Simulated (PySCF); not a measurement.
C$_{3}$H$_{7}$BeBr (SMILES C[CH](C)[Be][Br]), singlet, geometry from GFN2-xTB (such geometries of metal compounds can be far from the true shape).

PySCF was given this input:
```python
from pyscf import gto, scf, dft, solvent

mol = gto.Mole()
mol.atom = '''
    Be   -0.249683    0.047930   -0.042665
    Br    1.158430    0.807090    1.066001
    C    -1.520780   -0.621283   -1.029897
    C    -1.856314   -2.088872   -0.695964
    C    -1.241479   -0.530822   -2.543740
    H    -2.468432   -0.080602   -0.889318
    H    -2.680724   -2.437864   -1.319240
    H    -1.003754   -2.739627   -0.878188
    H    -2.151387   -2.200134    0.345273
    H    -1.086039    0.499557   -2.856436
    H    -2.085867   -0.930440   -3.106975
    H    -0.358667   -1.104917   -2.816879
'''
mol.basis = '6-31g'
mol.charge = 0
mol.spin = 0
mol.verbose = 4
mol.build()

mf = dft.RKS(mol)
mf.xc = 'm062x'
mf = mf.PCM()
mf.with_solvent.method = 'IEF-PCM'
mf.with_solvent.eps = 7.4257
mf.with_solvent.vdw_scale = 1.1
mf.kernel()
```

Problem. What does this run give for the Mulliken (on the basis functions themselves) charges in atom order, dipole moment, nuclear repulsion energy, HOMO-LUMO gap, total energy?

Solution. 
| Item | Result |
|---|---|
| Mulliken (on the basis functions themselves) charges in atom order | Be1 0.54, Br2 -0.29, C3 -0.34, C4 -0.45, C5 -0.45, H6 0.14, H7 0.14, H8 0.14, H9 0.15, H10 0.15, H11 0.14, H12 0.14 |
| dipole moment | 2.00 D |
| nuclear repulsion energy | 241.2978 Eh |
| HOMO-LUMO gap | 9.73 eV |
| total energy | -2707.069787 Ha |
